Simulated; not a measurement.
Starting geometry of a relaxation: Ga(Me)2 (intended: SMILES [CH3][Ga][CH3]), torsions set: C2-Ga1-C6-H7 = 180 deg, C6-Ga1-C2-H3 = 120 deg.

```xyz
9

Ga     0.7145    -0.1022     0.8508
C      1.4234     0.2084    -1.1685
H      2.0176     1.1210    -1.2512
H      0.5994     0.2683    -1.8801
H      2.0532    -0.6441    -1.4348
C     -1.4206    -0.1918     1.1713
H     -1.6136    -0.3520     2.2360
H     -1.8443    -1.0321     0.6144
H     -1.9295     0.7245     0.8621
```
Charge 0, spin multiplicity 2.

Where does a relaxation with PBE0/def2-TZVP, unrestricted take it?

After 6 energy evaluations the energy has fallen by 26.32 kJ/mol and the intended bonds are there. The end point (Cs): first-order saddle, 47i cm⁻¹. The set torsions now read -179, 120°. The lowest imaginary mode moves mainly H3, H5, H4.
Followed downhill from there, the structure relaxes by a further 0.43 kJ/mol and now the bonds are those of the previous point (now against before: another conformation, C–Ga–C–H torsions 52/65/66/173/174° against 1/58/59/120/122/179°). The end point (C1): minimum. The set torsions now read -173, 65°.

Final geometry:
```xyz
9

Ga     0.6385    -0.4207     0.7086
C      1.3269     0.1331    -1.0842
H      1.2520     1.2225    -1.1648
H      0.6956    -0.3058    -1.8631
H      2.3618    -0.1614    -1.2533
C     -1.2927    -0.1210     1.1282
H     -1.5444    -0.3498     2.1629
H     -1.8944    -0.7562     0.4699
H     -1.5497     0.9216     0.9167
```

At the end point <S²> = 0.75. Bonds are judged by distance (1.2 times the sum of covalent radii, 1.32 for bridging hydrogen, 1.5 where pieces are held stiffly; atoms across a flat four-ring of two O, N, S or halogen bridges, and doubly bridged s-block atoms, are not joined).
